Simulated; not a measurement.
Reactions of `CC1COC1`.

Program: an electronic-structure code. Geometries: PBE0-D4/def2-TZVP. ΔE: electronic, gas phase. CCSD(T)/CBS is the MP2 limit (def2-TZVPP, def2-QZVPP) plus CCSD(T) − MP2 in def2-TZVPP, frozen cores. This one scheme is used for every species. Functionals use def2-TZVPP. def2 core potentials past Kr. For W outer-core shells are correlated without core-valence functions, which leaves a few kJ/mol of doubt a bond. Each species was taken in one conformer, which may not be the lowest.

```
                                                                  reaction  PBE0-D4 (eV)  B2PLYP (eV)
                                         `CC1COC1` + H–F → `FC1COC1` + CH₄          0.29         0.22
`CC1COC1` + `[O]=[W]([OH])([F])=[S]` → `C[O][W](=[O])([F])=[S]` + `C1COC1`          0.50         0.43
                                         `CC1COC1` + H₂O → `OC1COC1` + CH₄          0.33         0.29
                                     `CC1COC1` + `NCS` → `CSCN` + `C1COC1`         -0.04        -0.03
```

(1) Give the CCSD(T)/CBS values in the same order. (An estimate is asked.)

Largest T1 diagnostic: 0.023, for `[O]=[W]([OH])([F])=[S]`.

## Answers

(1) The calculation gave: 0.38, 0.51, 0.40, 0.00 eV.

Wall-clock times of runs on species here (2 to 11 atoms): CCSD(T)/def2-QZVPP single point (3 runs), 0.75 to 4.8 s each on 2 threads; PBE0-D4/def2-TZVP vibrational analysis (8 runs), 0.8 s to 3.5 min each on 2 to 4 threads. They ran on Arm Neoverse V1 or Arm Neoverse V2 (where recorded). Some hosts were shared with other jobs. The program was a development build.
